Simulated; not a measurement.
C2H5Cl3NNb⁺, that is Nb(NEt)Cl3 with one electron fewer. The state is a doublet with charge 1. Geometry B3LYP-D4/def2-SVP, that of the neutral singlet; atoms count from 1.

```xyz
12

Nb    1.4957    0.8892    1.2743
N     0.2006   -0.0411    0.5953
C    -0.8602   -0.7817   -0.0172
C    -1.0533   -0.4034   -1.4870
H    -0.6351   -1.8598    0.0783
H    -1.7891   -0.6004    0.5541
H    -1.8751   -0.9906   -1.9258
H    -1.2980    0.6652   -1.5850
H    -0.1370   -0.6016   -2.0638
Cl    1.7122    0.2111    3.4760
Cl    0.8663    3.1083    1.0900
Cl    3.3729    0.4049    0.0109
```

In the def2 sets Nb takes a core potential; there is no spin–orbit coupling.

Estimate the Mulliken populations from the PBE0/def2-TZVP orbitals of the program.


```csv
atom,charge (e),spin (α − β),d electrons
Nb1,1.47,-0.06,2.91
N2,-0.36,0.63,–
C3,-0.14,0.00,–
C4,-0.38,0.00,–
H5,0.21,0.07,–
H6,0.21,0.07,–
H7,0.18,0.00,–
H8,0.16,0.01,–
H9,0.16,0.01,–
Cl10,-0.21,0.00,–
Cl11,-0.16,0.15,–
Cl12,-0.16,0.14,–
```
Mulliken values depend strongly on the basis.

Where does the spin sit?

Summed by element: Nb -0.06, N 0.63, C 0.00, H 0.15, Cl 0.29, of 1 unpaired in all. Largest on single atoms: N2 0.63, Cl11 0.15, Cl12 0.14.

And the Mayer bond orders between heavy atoms (over 0.3)?

Nb1–N2 1.55 (1.73 Å); Nb1–Cl10 1.20 (2.31 Å); Nb1–Cl11 1.20 (2.31 Å); Nb1–Cl12 1.20 (2.31 Å); N2–C3 1.02 (1.43 Å); C3–C4 1.01 (1.53 Å).
